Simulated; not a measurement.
Results of a calculation; reference values are marked as such.
Question: Th51+, 39 electrons, occupied as [Kr] 4d3 (the NIST ground configuration). Level of theory: Dirac Kohn-Sham, LDA (Slater exchange, Perdew-Wang correlation), spin-unpolarised, spherical densities, finite nucleus; open shells fill j = l - 1/2 first; Fermi nuclear charge, rms radius 5.7848 fm (a radial shooting solver on a logarithmic mesh with Libxc functionals). Some entries of the table are withheld. Estimate them.

| orbital | occ. | eigenvalue (eV) | r(max) (bohr) | <r> (bohr) |
|---|---|---|---|---|
| 1s1/2 | 2 | -112227.1 | (1) | (2) |
| 2s1/2 | 2 | -22942.07 | 0.05023 | 0.05847 |
| 2p1/2 | 2 | -22230.01 | (3) | 0.04745 |
| 2p3/2 | 4 | -18797.88 | (4) | 0.05737 |
| 3s1/2 | 2 | -7639.313 | 0.1409 | 0.1506 |
| 3p1/2 | 2 | -7319.613 | 0.1304 | 0.1414 |
| 3p3/2 | 4 | -6511.521 | 0.1473 | 0.1584 |
| 3d3/2 | 4 | -6005.034 | 0.1132 | 0.1365 |
| 3d5/2 | 6 | -5837.575 | 0.1177 | 0.1416 |
| 4s1/2 | 2 | -3532.032 | 0.3001 | (5) |
| 4p1/2 | 2 | -3389.767 | 0.2943 | 0.2993 |
| 4p3/2 | 4 | -3125.395 | 0.3214 | 0.3248 |
| 4d3/2 | 3 | -2904.699 | 0.3037 | 0.3115 |
| 4d5/2 | 0 | -2850.015 | 0.3110 | 0.3184 |
| 5s1/2 | 0 | -2022.615 | 0.5371 | 0.5205 |
| 5p1/2 | 0 | -1953.752 | (6) | (7) |
| 5p3/2 | 0 | -1837.857 | (8) | (9) |

Answer: 
(1) 1s1/2 r(max) (bohr): 0.008460
(2) 1s1/2 <r> (bohr): 0.01412
(3) 2p1/2 r(max) (bohr): 0.03602
(4) 2p3/2 r(max) (bohr): 0.04469
(5) 4s1/2 <r> (bohr): 0.3042
(6) 5p1/2 r(max) (bohr): 0.5375
(7) 5p1/2 <r> (bohr): 0.5207
(8) 5p3/2 r(max) (bohr): 0.5747
(9) 5p3/2 <r> (bohr): 0.5538

Run time: the run behind this took 0.14 s (wall time) on one thread (processor not recorded).
